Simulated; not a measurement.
All-electron atom: Cm LXXXI in [Ne] 3s2 3p4. All-electron calculation, scalar-relativistic Kohn-Sham, PBE, spin-polarised, spherical densities, finite nucleus; open shells are filled with parallel spins first (spin-orbit coupling, left out, can overturn this in heavy ions); Fermi nuclear charge, rms radius 5.8153 fm. Program: a radial shooting solver on a logarithmic mesh with Libxc functionals.

Normalised radial functions P(r) = r R(r), r in bohr:

```
   r/bohr * 3s down, o 3p up, + 3p down (the largest magnitude, 3, reaches the edge; | marks zero, & curves that meet)
 0.000891                             &     *
 0.001227                             &      *
  0.00169                             |&      *
 0.002327                             |&        *
 0.003205                             | &        *
 0.004413                             | &        *
 0.006078                             |   &      *
  0.00837                             |     &  *
  0.01153                             |   *    &
  0.01587                           * |            &
  0.02186                   *         |               &
   0.0301             *               |                &
  0.04146             *               |            &
  0.05709                        *    | &
  0.07862               &             |            *
   0.1083   &                         |                          *
   0.1503    &                        |                        *
    0.207               &             |            *
    0.285                         &   |  *
   0.3925                             &
```

3s down: eigenvalue -12613.9 eV, 2 radial nodes at r = 0.0145, 0.0629 bohr, <r> = 0.131 bohr, 90 % of the charge inside 0.191 bohr. 3p up: eigenvalue -11377.4 eV, 1 radial node at r = 0.0599 bohr, <r> = 0.133 bohr, 90 % of the charge inside 0.197 bohr. 3p down: eigenvalue -11347.9 eV, 1 radial node at r = 0.0599 bohr, <r> = 0.133 bohr, 90 % of the charge inside 0.198 bohr.

Timing: the run behind this took 0.11 s (wall time) on one thread (processor not recorded).
